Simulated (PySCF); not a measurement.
## The 19-electron isoelectronic series, spin-free X2C

All values are computed (PySCF 2.14, energy differences of UHF-based or UKS calculations, no spin-orbit coupling). Each ion has its own even-tempered basis scaled to its charge (16s13p7d4f3g for the first); frozen: [Ne]. Ionisation energies in eV.

```csv
ion,configuration,UHF,LDA,PBE,PBE0,r2SCAN,MP2 (outer shells),"NIST (with spin-orbit, Breit and QED)"
Rf⁸⁵⁺,[Ar] 3d1 (2D),12193.3,12192.3,12195.5,12195.4,12196.7,12193.2,12410 ± 220 (t)
Db⁸⁶⁺,[Ar] 3d1 (2D),12474.0,12472.9,12476.3,12476.1,12477.4,12474.0,12700 ± 240 (t)
Sg⁸⁷⁺,[Ar] 3d1 (2D),12758.1,12756.9,12760.3,12760.2,12761.5,12758.1,12990 ± 250 (t)
Bh⁸⁸⁺,[Ar] 3d1 (2D),13045.5,13044.3,13047.8,13047.6,13048.9,13045.5,13300 ± 300 (t)
Hs⁸⁹⁺,[Ar] 3d1 (2D),13336.3,13335.0,13338.6,13338.4,13339.8,13336.3,13600 ± 300 (t)
Ds⁹¹⁺,[Ar] 3d1 (2D),13928.2,13926.7,13930.4,13930.3,13931.6,13928.2,14200 ± 300 (t)
```

Question: Interpolate the row of Mt⁹⁰⁺.

Answer: configuration [Ar] 3d1 (2D); UHF 13630.6; LDA 13629.2; PBE 13632.8; PBE0 13632.7; r2SCAN 13634.0; MP2 (outer shells) 13630.6; NIST (with spin-orbit, Breit and QED) 13900 ± 300 (t).

Each ion has its own basis, which adds noise of up to about 0.1 % along the series.

NIST values marked (s) are semi-empirical, (t) theoretical. Open shells are high-spin determinants of the terms that Hund's rules give.

Spin-orbit coupling of the open shells is absent from the calculated values and included in NIST's; it grows fast with Z.
